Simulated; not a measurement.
A set of 12 reactions (hydrogenolysis), with CCSD(T)/CBS values in kJ/mol:

```tsv
reaction	ΔE
`O[SiH](Cl)[Si](O)(Cl)Cl` + H₂ → `O[Si@@H](Cl)[Si@@H](O)Cl` + HCl	88.4
`N[SiH2][SiH2]CO` + H₂ → `OC[SiH2][SiH3]` + NH₃	13.9
`[SiH3][SnH2][Cl]` + H₂ → `[SiH3][SnH3]` + HCl	76.4
`CC(C)CC(=O)O` + H₂ → `CCCC(=O)O` + CH₄	-60.4
`[NH2][GeH]1[BH][O]1` + H₂ → `[BH]1[O][GeH2]1` + NH₃	0.8
`C[S][Zn][OH]` + H₂ → `C[S][ZnH]` + H₂O	21.9
`C[BH][GeH2][SiH3]` + H₂ → `C[BH][GeH3]` + SiH₄	5.8
`CCCC(C)(C)CC` + H₂ → `CCC(C)(C)CC` + CH₄	-66.9
`CCC(C)C` + H₂ → `CC(C)C` + CH₄	-69.2
`CSB[TeH]` + H₂ → `B[TeH]` + CH₃SH	68.1
`BCC1CC=N1` + H₂ → `C1=NCC1` + `BC`	-47.6
`[SiH3]O[Si](Cl)(Cl)Cl` + H₂ → `[SiH3]O[SiH](Cl)Cl` + HCl	73.5
```

Computed with an electronic-structure code on PBE0-D4/def2-TZVP structures; ΔE is electronic, products minus reactants. CBS: MP2 limit from def2 TZ/QZ plus the TZ coupled-cluster correction, frozen cores. This one scheme is used for every species. Functionals use def2-TZVPP. B3LYP here is the variant with VWN-RPA as its local correlation; programs differ in this. def2 core potentials past Kr. For Ge, Sn, Te outer-core shells are correlated without core-valence functions, which leaves a few kJ/mol of doubt a bond. Scalar relativity is left out up to krypton. Each species was taken in one conformer, which may not be the lowest.

Q: Give the mean, mean absolute and largest difference (level minus CCSD(T)/CBS, kJ/mol) for: PBE-D4, PBE0-D4, ωB97M-V, PBE, r2SCAN, PBE0, B3LYP, HF/def2-TZVPP, MP2/def2-TZVPP, CCSD(T)/def2-TZVPP, MP2/def2-QZVPP, SCS-MP2/def2-QZVPP, HF/CBS(def2), CCSD/CBS(def2). (Estimate.)

A: the program gave:
```
             level   mean  mean absolute  largest
            PBE-D4    1.1            3.6      9.6
           PBE0-D4   -2.4            3.8    -12.4
           ωB97M-V   -2.3            3.1     -9.3
               PBE   -4.9            5.7     -9.3
            r2SCAN   -0.4            3.5     -5.3
              PBE0   -7.7            7.7    -13.6
             B3LYP  -11.5           11.5    -17.7
     HF/def2-TZVPP  -21.7           21.7    -35.7
    MP2/def2-TZVPP    3.7            4.1      8.6
CCSD(T)/def2-TZVPP   -3.8            3.8    -11.8
    MP2/def2-QZVPP    6.0            6.0     10.9
SCS-MP2/def2-QZVPP    0.3            2.0     -6.9
      HF/CBS(def2)  -21.3           21.3    -36.6
    CCSD/CBS(def2)   -4.5            4.5     -7.6
```

The largest T1 diagnostic in the set is 0.017, for `[BH]1[O][GeH2]1` (customary mark 0.02).

CCSD(T)/CBS is a level of theory with its own doubt, and the functionals carry their triple-zeta basis error, so these figures describe this set and don't rank the functionals.

Wall times of runs on species here (2 to 26 atoms): PBE-D4/def2-TZVPP single point (32 runs), 0.1 to 20 s each on 2 to 6 threads, plus one NVIDIA H100 GPU for 8 of the runs; wB97M-V/def2-TZVPP single point (32 runs), 0.15 to 19 s each on 2 to 6 threads, plus one NVIDIA H100 GPU for 8 of the runs; MP2/def2-QZVPP single point (21 runs), 3.2 to 43 s each on 2 to 6 threads, plus one NVIDIA H100 GPU for 8 of the runs; PBE0-D4/def2-TZVP vibrational analysis (19 runs), 0.15 s to 2.5 min each on 2 to 4 threads. They ran on various AMD EPYC, Arm Neoverse and Intel Xeon processors (where recorded). Some hosts and some GPUs were shared, and the program was a development build.
